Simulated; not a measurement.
Values are calculated unless marked as measured or tabulated.
Valence configurations of Lr I (all share [Rn]). Level of theory: scalar-relativistic Kohn-Sham, BLYP, spin-unpolarised, spherical densities, finite nucleus; Fermi nuclear charge, rms radius 5.95 fm (estimated from 0.836 A^(1/3) + 0.57 fm) (a radial shooting solver on a logarithmic mesh with Libxc functionals). Energies are relative to 5f14 7s2 7p1; eigenvalues in eV.

| valence | E (eV) | e(5f) | e(6d) | e(7p) | e(7s) |
|---|---|---|---|---|---|
| 5f14 7s2 7p1 | 0.000 | -14.097 | - | -1.760 | -6.473 |
| 5f14 6d0.5 7s1.5 7p1 | 1.808 | -13.641 | -2.682 | -1.733 | -6.341 |
| 5f14 7s1.5 7p1.5 | 2.416 | -15.041 | - | -2.077 | -7.031 |
| 5f14 6d1 7s1 7p1 | 3.651 | -13.245 | -2.511 | -1.718 | -6.234 |
| 5f14 7s1 7p2 | 4.948 | -15.941 | - | -2.372 | -7.547 |
| 5f13.5 7s2 7p1.5 | 7.125 | -18.252 | - | -2.207 | -7.544 |
| 5f14 6d2 7p1 | 7.420 | -12.618 | -2.268 | -1.719 | - |
| 5f13 6d1 7s2 7p1 | 13.296 | -19.328 | -4.072 | -1.901 | -7.097 |
| 5f13 7s2 7p2 | 16.125 | -22.468 | - | -2.637 | -8.572 |
| 5f12 7s2 7p3 | 39.894 | -31.075 | - | -3.467 | -10.537 |

NIST lists [Rn] 5f14 7s2 7p1 as the ground configuration; this level of theory agrees among the configurations tried. The energies are those of spherical spin-averaged densities, not of single terms.

Cost: 10 timed runs behind this took 0.23 to 0.27 s of wall time each (median 0.24 s), on one thread (processor not recorded).
